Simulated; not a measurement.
CHClFNO2Si (`O=C1N[Si](F)(Cl)O1`). Charge 0, multiplicity 1. Geometry: relaxed with PBE0-D4/def2-TZVP.

```xyz
8

O    -2.391   -0.253   -0.317
C    -1.231   -0.059   -0.197
N    -0.151   -0.916   -0.014
Si    0.873    0.446    0.042
F     1.905    0.618   -1.127
Cl    1.830    0.888    1.744
O    -0.594    1.189   -0.205
H    -0.241   -1.912    0.075
```

(1) What is the dipole moment at ωB97M-V/def2-TZVPP? (Estimate.)

(2) And with PBE, r2SCAN, B3LYP? (Best estimate.)

(3) Give the Mulliken charges with ωB97M-V, r2SCAN, PBE in def2-TZVPP. (An estimate is asked.)

Results:

(1) The calculation gave: 3.63 D, with components (2.93, -1.87, 1.04) D in this frame, pointing from negative to positive charge.

(2) The program gave: PBE 3.45 D, r2SCAN 3.56 D, B3LYP 3.62 D.

(3) The program gave:
```tsv
atom	ωB97M-V	r2SCAN	PBE
O1	-0.26	-0.27	-0.20
C2	0.39	0.42	0.28
N3	-0.31	-0.38	-0.28
Si4	0.77	0.84	0.68
F5	-0.26	-0.27	-0.23
Cl6	-0.13	-0.16	-0.14
O7	-0.34	-0.36	-0.28
H8	0.14	0.17	0.17
```

B3LYP here is the variant with VWN-RPA as its local correlation; programs differ in this.

Wall-clock times of runs on this molecule (8 atoms): PBE0-D4/def2-TZVPP single point, 3.3 s; B97M-V/def2-TZVPP single point, 7.5 s; PBE0-D4/def2-TZVP relaxation, 41 s; PBE0-D4/def2-TZVP vibrational analysis, 2.4 min. They ran on 4 threads of Arm Neoverse V2. The hosts were shared, so the times are rough. The program was a development build.
